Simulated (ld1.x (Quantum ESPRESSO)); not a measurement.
**Ra (Z = 88): one change to a TM potential, before and after**

```json
{
  "Element": "Ra",
  "Generator": "ld1.x (Quantum ESPRESSO) 7.5",
  "Type": "norm-conserving Troullier–Martins (Kleinman–Bylander form)",
  "Functional": "BLYP",
  "Relativity": "scalar-relativistic",
  "Frozen core": "[Xe] 4f14 5d10 6s2",
  "Valence charge": "8",
  "Reference configuration": "6p6 6d0 7s0 7p0 (charge +2)",
  "Partial waves": "6p (bound): rc 2.80 bohr; 6d (bound, empty): rc 3.55 bohr; 7s (bound, empty): rc 3.65 bohr",
  "Local potential": "the s channel",
  "Core correction": "a·sin(br)/r model core, default radius (core density twice the valence density)"
}
```

All-electron outer shells of the reference configuration (BLYP, scalar-relativistic, ld1.x):

| shell | level (eV) | outermost node (bohr) | outermost maximum (bohr) |
| --- | --- | --- | --- |
| 6s | -47.07 | 0.86 | 1.51 |
| 6p | -28.45 | 0.98 | 1.82 |
| 7s | -12.77 | 1.97 | 3.62 |
| 6d | -11.68 | 1.22 | 2.71 |
| 7p | -8.81 | 2.45 | 4.53 |

Change: wave 7s (bound): rc 3.65 bohr becomes 7s (bound): rc 4.48 bohr.

Cutoffs: the cutoffs (Ry, on a coarse ladder) from which the occupation-weighted sum of valence levels, in a spherical-Bessel basis at the reference potential, stays within 10 and 1 mRy of its value at 400 Ry; they do not see the model core or the augmentation charge, which bear on the density cutoff. Errors are all-electron minus pseudo energies relative to the spin-unpolarised reference configuration.

Question: What does the change do?

Answer: The potential gets neither clearly harder nor softer (15 Ry and 25 Ry → 15 Ry and 25 Ry); of the 7 tests that both files solve, the error grows in 0 and shrinks in 2 by more than 15 % and 0.3 meV (median size 12.9 → 10.5 meV); neither file shows a bound ghost.

| quantity | base | changed |
| --- | --- | --- |
| cutoff, loose | 15 Ry | 15 Ry |
| cutoff, tight | 25 Ry | 25 Ry |
| bound ghosts | none | none |
| error for 6p6 6d0 7s2 7p0, meV [ΔE -15.58 eV] | +21 | +19 |
| error for 6p6 6d0 7s1 7p0, meV [ΔE -10.22 eV] | +6.4 | +4.2 |
| error for 6p6 6d0 7s1.5 7p0, meV [ΔE -13.47 eV] | +13 | +10 |
| error for 6p6 6d0.5 7s1.5 7p0, meV [ΔE -14.58 eV] | +12 | +11 |
| error for 6p6 6d0 7s0 7p2, meV [ΔE -10.59 eV] | -471 | -452 |
| error for 6p6 6d1 7s1 7p0, meV [ΔE -13.58 eV] | -2.4 | -2.3 |
| error for 6p6 6d0 7s1 7p1, meV [ΔE -13.20 eV] | -176 | -169 |

Two timed runs behind this needed 2.6 s of wall time each, on one thread (processor not recorded).
